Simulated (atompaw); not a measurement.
## Pseudopotential generation for magnesium (Mg): PAW (atompaw), PBE, scalar-relativistic.

* Element: magnesium
* Generator: atompaw 4.2.0.5
* Type: PAW
* Functional: PBE
* Relativity: scalar-relativistic
* Frozen core: [Ne]
* Valence charge: 2
* Reference configuration: 3s2 3p0
* Partial waves: 3s (bound): rc 2.45 bohr; 3s channel at 4.5 Ry: rc 2.45 bohr; 3p (bound, empty): rc 3.00 bohr; 3p channel at 4.1 Ry: rc 3.00 bohr; 3d channel at 0.3 Ry: rc 3.00 bohr; 3d channel at 2.4 Ry: rc 3.00 bohr
* Local potential: troulliermartins scheme with l = 3 at 1 Ry, radius 2.40 bohr
* Core correction: smooth core density matched at 2.80 bohr
* Augmentation charge: sinc compensation charge, radius 2.45 bohr; PAW radius 3.00 bohr; waves and projectors: custom rrkj gramschmidtortho

All-electron outer shells of the reference configuration (PBE, scalar-relativistic, ld1.x):

```json
{"shell": "2s", "level (eV)": "-79.85", "outermost node (bohr)": "0.18", "outermost maximum (bohr)": "0.54"}
{"shell": "2p", "level (eV)": "-46.61", "outermost node (bohr)": "–", "outermost maximum (bohr)": "0.48"}
{"shell": "3s", "level (eV)": "-4.70", "outermost node (bohr)": "0.90", "outermost maximum (bohr)": "2.56"}
{"shell": "3p", "level (eV)": "-1.33", "outermost node (bohr)": "0.96", "outermost maximum (bohr)": "3.46"}
```

Task: Does the generator finish with these settings?

Result: Yes, a potential is produced.

Task: Estimate the cutoffs (Ry, on a coarse ladder) from which the occupation-weighted sum of valence levels, in a spherical-Bessel basis at the reference potential, stays within 10 and 1 mRy of its value at 400 Ry.

Result: 6 Ry and 6 Ry.

Task: Does the potential have ghost states?

Result: No extra level below or beside the all-electron valence levels (s, p, d, f tested).

Task: Is the overlap operator S = 1 + Σ q|β⟩⟨β| positive definite (Bessel basis up to 400 Ry)?

Result: Yes: its lowest eigenvalue is 0.73 (s channel).

Run time: the atompaw run behind this took 1.4 s on one thread (processor not recorded).
